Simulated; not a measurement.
Program: an electronic-structure code. Geometries: PBE0-D4/def2-TZVP. ΔE: electronic, gas phase. CCSD(T)/CBS adds triple-zeta CCSD(T) − MP2 to the extrapolated MP2 energy (def2 sets, frozen cores).

`[BH3-]C#[N+]C` → `CN1BC1`  (isomerisation)

`[BH3-]C#[N+]C`:

```xyz
10

B     0.429    0.492   -1.965
C     0.110    0.128   -0.509
N    -0.130   -0.147    0.588
C    -0.420   -0.481    1.923
H    -0.613    0.383   -2.575
H     0.841    1.632   -1.944
H     1.270   -0.301   -2.333
H    -1.465   -0.781    2.008
H     0.218   -1.307    2.242
H    -0.240    0.382    2.566
```

`CN1BC1`:

Cartesian coordinates in Å:
```
C -0.173 -0.193 -1.370
N 0.212 0.110 -0.036
B 0.967 0.581 0.966
C -0.398 -0.114 1.276
H -0.300 -1.273 -1.502
H -1.124 0.289 -1.619
H 0.591 0.158 -2.066
H 1.978 1.132 1.238
H -0.453 -1.150 1.616
H -1.300 0.461 1.497
```

```
        species  MP2/def2-SVP energy (Eh)
`[BH3-]C#[N+]C`                -158.72917
       `CN1BC1`                -158.74028
```

Question: Work out ΔE.

Answer: ΔE = (-158.74028) − (-158.72917) = -0.01111 Eh = -29.2 kJ/mol. CCSD(T)/CBS gives -26.7 kJ/mol.

Largest T1 diagnostic among the species: 0.014.

From PBE to PBE0 (25 % exact exchange), in def2-TZVPP and without D4, ΔE moves by −13.7 kJ/mol. Leaving LDA and LC-ωPBE aside and taking each functional with its dispersion term where it has one, the values, not all of them listed here, spread over 34.5 kJ/mol, from PBE-QIDH to BLYP-D4. LDA lies −15.0 kJ/mol from PBE without D4.

Wall-clock times of runs on species here (10 atoms): BLYP-D4/def2-TZVPP single point (2 runs), 1.1 to 2.1 s each; LC-wPBE/def2-TZVPP single point (2 runs), 1.4 to 2.2 s each; PBE0-D4/def2-TZVP relaxation (2 runs), 12 to 43 s each; PBE0-D4/def2-TZVP vibrational analysis (2 runs), 62 s to 1.7 min each. They ran on 2 to 4 threads of Arm Neoverse V1 or Arm Neoverse V2. The hosts were shared, and the program was a development build.
